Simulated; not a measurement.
Isolated molecules relaxed with PBE0-D4/def2-TZVP; ΔE leaves out vibrations. CCSD(T)/CBS is the MP2 limit (def2-TZVPP, def2-QZVPP) plus CCSD(T) − MP2 in def2-TZVPP, frozen cores. This one scheme is used for every species. DFT in def2-TZVPP. B3LYP here is the variant with VWN-RPA as its local correlation; programs differ in this. Elements past krypton have def2 core potentials. For Se, Sn outer-core shells are correlated without core-valence functions, which leaves a few kJ/mol of doubt a bond. Scalar relativity is left out up to krypton. Each species was taken in one conformer, which may not be the lowest.

Consider the formal exchange of groups at the Sn–Se bond: `[CH3][SnH2][SeH]` + `C=C` → `C=[CH][SnH2][CH3]` + H₂Se.

```tsv
level	ΔE (kJ/mol)
r2SCANh-D4	104.6
PBE0	105.3
B3LYP	106.0
MP2/def2-QZVPP	100.6
```

Problem. What does CCSD(T)/CBS give? (Estimate.)

Solution. The calculation gave: +101.3 kJ/mol. The listed levels differ from it by 3.3, 4.0, 4.7, -0.7 kJ/mol.

Largest T1 diagnostic among the species: 0.012.

Leaving LDA and LC-ωPBE aside and taking each functional with its dispersion term where it has one, the values, not all of them listed here, spread over 9.9 kJ/mol, from revPBE-D4 to BHLYP-D4. LDA lies −7.2 kJ/mol from PBE without D4. In def2-TZVPP, CCSD(T) changes the Hartree–Fock value by −20.7 kJ/mol (the triples alone add −2.0 kJ/mol) and MP2 changes it by −17.8 kJ/mol.

CCSD(T)/CBS has its own doubt, a few kJ/mol and more with outer-core shells, so smaller differences from it don't rank the levels.

Wall times of runs on species here (3 to 12 atoms): LC-wPBE/def2-TZVPP single point (3 runs), 0.65 to 2 s each; PBE0-D4/def2-TZVPP single point (4 runs), 0.5 to 3.4 s each; PBE0-D4/def2-TZVP relaxation (4 runs), 2.9 to 25 s each; PBE0-D4/def2-TZVP vibrational analysis (4 runs), 4.5 s to 2.1 min each. They ran on 2 to 4 threads of AMD EPYC 7R13 or Intel Xeon Platinum 8581C (where recorded). Some hosts were shared, and the program was a development build.
